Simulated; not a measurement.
Reactions of `CC1(F)CO1`.

Program: an electronic-structure code. Geometries: PBE0-D4/def2-TZVP. ΔE: electronic, gas phase. CCSD(T)/CBS is the MP2 limit (def2-TZVPP, def2-QZVPP) plus CCSD(T) − MP2 in def2-TZVPP, frozen cores. This one scheme is used for every species, atoms too. DFT in def2-TZVPP. Open shells (•) are unrestricted, without spin–orbit coupling. Spin–orbit coupling would lower the free atoms: a little for C, F, O. def2 core potentials past Kr. For In, Se, Te outer-core shells are correlated without core-valence functions, so the limit isn't a true one: a few kJ/mol of doubt a bond, and 10 to 20 or more in all where bonds break to atoms. Scalar relativity is left out up to krypton. Each species was taken in one conformer, which may not be the lowest.

| reaction | r2SCAN-D4 (kcal/mol) | CCSD(T)/CBS(def2) (kcal/mol) |
| --- | --- | --- |
| `CC1(F)CO1` + H₂ → `FC1CO1` + CH₄ | -9.3 | -9.4 |
| `CC1(F)CO1` → 3 C• + F• + 5 H• + O• | 972.1 | 965.2 |
| `CC1(F)CO1` + H₂Te → `FC1([TeH])CO1` + CH₄ | 6.1 | 5.9 |
| `CC1(F)CO1` + `C=C` → `C=CC1(C)CO1` + H–F | -2.9 | -7.4 |
| `CC1(F)CO1` + `[SeH][InH2]` → `C[Se][InH2]` + `FC1CO1` | 10.4 | 9.6 |
| `CC1(F)CO1` + `NC(O)O` → `COC(N)O` + `FC1CO1` | 17.7 | 18.1 |
| `CC1(F)CO1` → `FC1CO1` + `[CH2]` (triplet) | 105.8 | 110.9 |
| `CC1(F)CO1` + H₂ → `CC1CO1` + H–F | -11.6 | -16.3 |

Largest T1 diagnostic: 0.013, for `C[Se][InH2]`.

Wall times of runs on species here (2 to 14 atoms): PBE0-D4/def2-TZVPP single point (15 runs), 0.05 to 14 s each; PBE0-D4/def2-TZVP vibrational analysis (13 runs), 0.15 s to 7.5 min each. They ran on 2 to 4 threads of various AMD EPYC, Arm Neoverse and Intel Xeon processors (where recorded). Some hosts were shared with other jobs. The program was a development build.
